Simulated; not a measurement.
Reactions of `[CH3][Al]([Cl])[BH]S`.

Program: an electronic-structure code. Geometries: PBE0-D4/def2-TZVP. ΔE: electronic, gas phase. CCSD(T)/CBS adds triple-zeta CCSD(T) − MP2 to the extrapolated MP2 energy (def2 sets, frozen cores). This one scheme is used for every species. One conformer a species, not always the lowest.

Question: Order these by ΔE at CCSD(T)/CBS, lowest first. (Best estimate.)
A. `[CH3][Al]([Cl])[BH]S` + HCl → `[CH3][Al]([Cl])[Cl]` + `BS`
B. `[CH3][Al]([Cl])[BH]S` + `C=S` → `S=CBS` + `[CH3][AlH][Cl]`
C. `[CH3][Al]([Cl])[BH]S` + NH₃ → `NBS` + `[CH3][AlH][Cl]`
D. `[CH3][Al]([Cl])[BH]S` + `[OH][AlH][Cl]` → `SB[O][AlH][Cl]` + `[CH3][AlH][Cl]`
E. `[CH3][Al]([Cl])[BH]S` + `[AlH2][SH]` → `[AlH2][S]BS` + `[CH3][AlH][Cl]`

Answer: A (-44.1 kcal/mol), D (-32.4 kcal/mol), C (-29.9 kcal/mol), E (-17.6 kcal/mol), B (-8.0 kcal/mol).

Largest T1 diagnostic: 0.017, for `S=CBS`.

Wall times of runs on species here: PBE0-D4/def2-TZVP vibrational analysis (12 runs), 1.5 s to 4.2 min each. They ran on 2 to 4 threads of various AMD EPYC and Arm Neoverse processors (where recorded). Some shared hosts; development build.
